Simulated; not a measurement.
Values are calculated unless marked as measured or tabulated.
Task: Isoelectronic series with 61 electrons, all held in the configuration [Kr] 4d10 4f14 5s1, which need not be the ground one along the series. Level of theory: scalar-relativistic Kohn-Sham, BLYP, spin-unpolarised, spherical densities, finite nucleus; Fermi nuclear charge, rms radius of each element as measured or else 0.836 A^(1/3) + 0.57 fm (a radial shooting solver on a logarithmic mesh with Libxc functionals). Total energies (hartree) and orbital eigenvalues (hartree):

ion    E (hartree)         5s         4f         4d         4p
No41+  -35658.8374  -63.65701  -73.41417  -89.80221  -106.5205
Lr42+  -36552.3856  -66.39326  -76.62223  -93.36148  -110.5729
Rf43+  -37462.2013  -69.19777  -79.89363  -96.98784  -114.7048
Db44+  -38388.1514  -72.07096  -83.22837  -100.6814  -118.9169
Bh46+  -40289.8505  -78.02864  -90.08773  -108.2705  -127.5829
Hs47+  -41266.6111  -81.11648  -93.61223  -112.1661  -132.0377
Mt48+  -42259.7317  -84.27606  -97.20008  -116.1294  -136.5747
Ds49+  -43271.1878  -87.51207  -100.8511  -120.1603  -141.1939
Rg50+  -44301.8713  -90.82717  -104.5651  -124.2588  -145.8959
Cn51+  -45350.9609  -94.22042  -108.3423  -128.4252  -150.6813
Fl53+  -47507.9718  -101.2523  -116.0859  -136.9618  -160.5043
Mc54+  -48617.4844  -104.8960  -120.0523  -141.3321  -165.5428
Lv55+  -49747.2914  -108.6253  -124.0818  -145.7708  -170.6670
Ts56+  -50899.2830  -112.4453  -128.1742  -150.2777  -175.8773
Og57+  -52073.5995  -116.3572  -132.3297  -154.8530  -181.1741

Estimate the row of Sg45+.

Result: E (hartree) -39330.5804; 5s -75.01413; 4f -86.62642; 4d -104.4423; 4p -123.2094.

Timing: 16 timed runs behind this took 0.13 to 0.14 s of wall time each (median 0.13 s), on one thread (processor not recorded).
